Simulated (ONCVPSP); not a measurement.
# Scattering properties, ONCV potential for B

```json
{"Element": "boron", "Generator": "ONCVPSP 4.0.1", "Type": "optimised norm-conserving Vanderbilt (ONCV)", "Functional": "LDA (Perdew-Wang 92)", "Relativity": "scalar-relativistic", "Frozen core": "[He]", "Valence charge": "3", "Reference configuration": "2s1 2p2", "Partial waves": "2s: rc 1.10 bohr, ncon 3, nbas 7, qcut 6 1/bohr, 1 projector; 2p: rc 3.05 bohr, ncon 3, nbas 8, qcut 5.4 1/bohr, 2 projectors, debl 2 Ha", "Local potential": "polynomial inside 0.75 bohr (lpopt 5, dvloc0 0 Ha)", "Core correction": "Teter function, fcfact 2.5, rcfact 1.25"}
```

The phase is arctan(r·R′/R) of the radial function R(r), unwrapped; energies in Ha, scanned from -2 to 5 Ha. A pole is an energy at which the radial function vanishes at the test radius. The pseudo phase is shifted by a multiple of π to meet the all-electron one at the reference energy, and phase errors are pseudo minus all-electron; the curves can meet again beyond the range given. Levels narrower than the energy grid can be missing from the lists of poles.

Q: For each channel, where are the poles, and over which energies does the pseudopotential scatter like the atom?

A:

| channel | radius (bohr) | reference energy (Ha) | poles, all-electron | poles, pseudo | unbroken range about the reference energy with phases within 0.05 rad | phase error 1 Ha above the reference energy (rad) |
| --- | --- | --- | --- | --- | --- | --- |
| s | 1.12 | -0.36 | none | 3.48 | below 1.6 | -0.019 |
| p | 3.09 | -0.15 | 0.01, 1.64, 4.39 | 0.01, 1.61 | below 0.3 | -0.073 |

Note: no bound ghost flagged; GHOST(+) flagged for p at 52.8 eV.

Phases in the p channel:

```
E (Ha)  all-electron  pseudo
 -1.98         1.369   1.369
 -1.62         1.341   1.341
 -1.26         1.297   1.296
 -0.90         1.215   1.214
 -0.54         0.977   0.972
 -0.18        -1.000  -1.000
  0.18        -1.811  -1.833
  0.54        -2.989  -3.310
  0.90        -4.369  -4.427
  1.26        -4.601  -4.621
  1.62        -4.708  -4.714
  1.98        -4.799  -4.765
  2.34        -4.952  -4.870
  2.70        -5.796  -5.033
  3.06        -7.490  -5.676
  3.42        -7.704  -7.232
  3.78        -7.781  -7.582
  4.14        -7.827  -7.693
  4.50        -7.865  -7.749
  4.86        -7.904  -7.785
```

The ONCVPSP run behind this took 2.1 s on one thread (processor not recorded).
